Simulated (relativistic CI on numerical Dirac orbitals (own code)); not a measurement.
# Fl LXII: computed level list

Computed by Dirac-Coulomb-Breit CI, KLI orbitals optimised for each configuration, QED by a radiative potential, unscaled Slater integrals (own radial code, finite nucleus).

Configuration list (outside the closed core [Ar] 3d10 4p6 4d10): 4s2 4f7, 4s2 4f6 5s, 4s2 4f5 5s2, 4s 4f8, 4f9, 4f7 5s2. Levels of other configurations are missing.

The lowest level is 4s2 4f7 4D°_7/2, with 20 % of that term; Hund's rules for 4s2 4f7 give 8S° with J = 7/2, of which the calculation keeps J, while another term leads.

| No. | Configuration | Term | J | E (eV) | % | Next component (%) | Landé g |
| --- | --- | --- | --- | --- | --- | --- | --- |
| 1 | 4s2 4f7 | 4D° | 7/2 | 0.0000 | 20 | 17 2F° | 1.211 |
| 2 | 4s2 4f7 | 6P° | 7/2 | 36.4681 | 25 | 20 4H° | 1.273 |
| 3 | 4s2 4f7 | 4H° | 9/2 | 44.3160 | 23 | 20 4G° | 1.132 |
| 4 | 4s2 4f7 | 4F° | 5/2 | 44.7376 | 22 | 20 4D° | 1.151 |
| 5 | 4s2 4f7 | 4K° | 17/2 | 45.8961 | 28 | 27 2L° | 1.067 |
| 6 | 4s2 4f7 | 2H° | 11/2 | 49.6775 | 22 | 17 4G° | 1.072 |
| 7 | 4s2 4f7 | 2F° | 7/2 | 50.1811 | 19 | 17 4D° | 1.154 |
| 8 | 4s2 4f7 | 2I° | 13/2 | 50.4905 | 25 | 19 4H° | 1.056 |
| 9 | 4s2 4f7 | 2G° | 9/2 | 52.8002 | 20 | 17 4G° | 1.102 |
| 10 | 4s2 4f7 | 4S° | 3/2 | 53.1977 | 19 | 17 2P° | 1.591 |
| 11 | 4s2 4f7 | 4I° | 15/2 | 54.3386 | 22 | 20 2K° | 1.083 |
| 12 | 4s2 4f7 | 4H° | 11/2 | 57.7465 | 20 | 17 2H° | 1.118 |
| 13 | 4s2 4f7 | 4D° | 5/2 | 58.9182 | 20 | 16 4F° | 1.074 |
| 14 | 4s2 4f7 | 2I° | 13/2 | 60.1157 | 20 | 20 4H° | 1.092 |
| 15 | 4s2 4f7 | 2G° | 7/2 | 61.9559 | 21 | 19 4G° | 1.025 |
| 16 | 4s2 4f7 | 4D° | 3/2 | 64.5386 | 29 | 22 2D° | 0.888 |
| 17 | 4s2 4f7 | 2H° | 9/2 | 67.3996 | 24 | 23 2G° | 1.012 |
| 18 | 4s2 4f7 | 4D° | 1/2 | 67.5733 | 58 | 25 2P° | 0.280 |
| 19 | 4s2 4f7 | 2F° | 5/2 | 77.5817 | 37 | 26 4G° | 0.835 |
| 20 | 4s2 4f7 | 8S° | 7/2 | 78.0188 | 31 | 16 2F° | 1.292 |
| 21 | 4s2 4f7 | 6D° | 9/2 | 84.6998 | 25 | 23 6I° | 1.177 |
| 22 | 4s2 4f7 | 6I° | 17/2 | 85.9424 | 31 | 23 4N° | 1.065 |
| 23 | 4s2 4f7 | 6P° | 5/2 | 87.5432 | 33 | 18 4G° | 1.251 |
| 24 | 4s2 4f7 | 6I° | 11/2 | 87.8172 | 34 | 18 4H° | 1.108 |
| 25 | 4s2 4f7 | 6I° | 15/2 | 88.9997 | 31 | 26 4K° | 1.096 |
| 26 | 4s2 4f7 | 6D° | 7/2 | 89.6415 | 24 | 16 6I° | 1.087 |
| 27 | 4s2 4f7 | 6I° | 13/2 | 89.8088 | 34 | 15 4H° | 1.091 |
| 28 | 4s2 4f7 | 2O° | 23/2 | 90.2544 | 46 | 31 4N° | 1.039 |
| 29 | 4s2 4f7 | 2M° | 19/2 | 90.8068 | 31 | 29 4N° | 1.044 |
| 30 | 4s2 4f7 | 6F° | 3/2 | 91.8000 | 17 | 16 6D° | 1.112 |
| 31 | 4s2 4f7 | 4H° | 13/2 | 93.3419 | 30 | 22 4L° | 1.075 |
| 32 | 4s2 4f7 | 4K° | 11/2 | 93.8622 | 22 | 21 4G° | 1.088 |
| 33 | 4s2 4f7 | 2N° | 21/2 | 94.1411 | 30 | 25 4N° | 1.042 |
| 34 | 4s2 4f7 | 4G° | 9/2 | 94.1873 | 24 | 20 4H° | 1.070 |
| 35 | 4s2 4f7 | 6D° | 1/2 | 94.2139 | 41 | 22 4P° | 1.910 |
| 36 | 4s2 4f7 | 6G° | 7/2 | 94.2453 | 28 | 14 4D° | 1.110 |
| 37 | 4s2 4f7 | 6P° | 3/2 | 95.7293 | 32 | 20 2D° | 1.530 |
| 38 | 4s2 4f7 | 4L° | 15/2 | 95.7810 | 26 | 17 2K° | 1.030 |
| 39 | 4s2 4f7 | 4H° | 11/2 | 96.0735 | 33 | 23 4I° | 1.066 |
| 40 | 4s2 4f7 | 2F° | 5/2 | 96.3841 | 20 | 19 4D° | 1.067 |
| 41 | 4s2 4f7 | 2G° | 9/2 | 97.7149 | 18 | 16 6G° | 1.082 |
| 42 | 4s2 4f7 | 6G° | 11/2 | 98.1950 | 21 | 21 4K° | 1.067 |
| 43 | 4s2 4f7 | 4K° | 15/2 | 98.2624 | 26 | 22 2K° | 1.053 |
| 44 | 4s2 4f7 | 4G° | 7/2 | 98.4748 | 34 | 17 4H° | 0.980 |
| 45 | 4s2 4f7 | 2I° | 13/2 | 98.7891 | 17 | 14 4H° | 1.086 |

Energies count from the lowest computed level; ° marks odd parity.

The mean weight of the leading LS term, summed over parents, in these 45 levels is 27 %, and that of the leading jj configuration (from the same eigenvectors) 95 %, so jj coupling describes them better and the LS labels are nominal.

At this charge energies of transitions that change n are usually good to better than 1 %, and those within a shell (Δn = 0) to a few per cent.

LS names give the leading component of a level, which can be under half, so a name can repeat, a term be missing and a line seem to break the LS rules.

The run behind this took 1.5 s on one thread (processor not recorded).
